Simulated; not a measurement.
Reaction (redistribution): `NC[SiH2]N` + `OB([SiH3])OCF` → `NC[SiH](N)O` + `FCOB[SiH3]`

Isolated molecules relaxed with PBE0-D4/def2-TZVP; ΔE leaves out vibrations. CCSD(T)/CBS is the MP2 limit (def2-TZVPP, def2-QZVPP) plus CCSD(T) − MP2 in def2-TZVPP, frozen cores. DFT in def2-TZVPP. B3LYP here is the variant with VWN-RPA as its local correlation; programs differ in this. One conformer a species, not always the lowest.

(1) Is it downhill or uphill in electronic energy at CCSD(T)/CBS, and by how much? (An estimate is asked.)

(2) What do these levels give: r2SCAN-D4, B3LYP-D4, PBE, MP2/def2-TZVPP, CCSD(T)/def2-TZVPP, SCS-MP2/def2-QZVPP? (Best estimate.)

Largest T1 diagnostic among the species: 0.014.

## Answers

(1) The program gave: Uphill: ΔE = +4.2 kcal/mol.

(2) The calculation gave: r2SCAN-D4 5.4, B3LYP-D4 5.2, PBE 6.8, MP2/def2-TZVPP 4.6, CCSD(T)/def2-TZVPP 5.0, SCS-MP2/def2-QZVPP 4.0 kcal/mol.

Wall-clock times of runs on species here: CCSD(T)/def2-TZVPP single point (4 runs), 80 s to 3.5 min each. They ran on 4 threads of various AMD EPYC, Arm Neoverse and Intel Xeon processors. Shared hosts; development build.
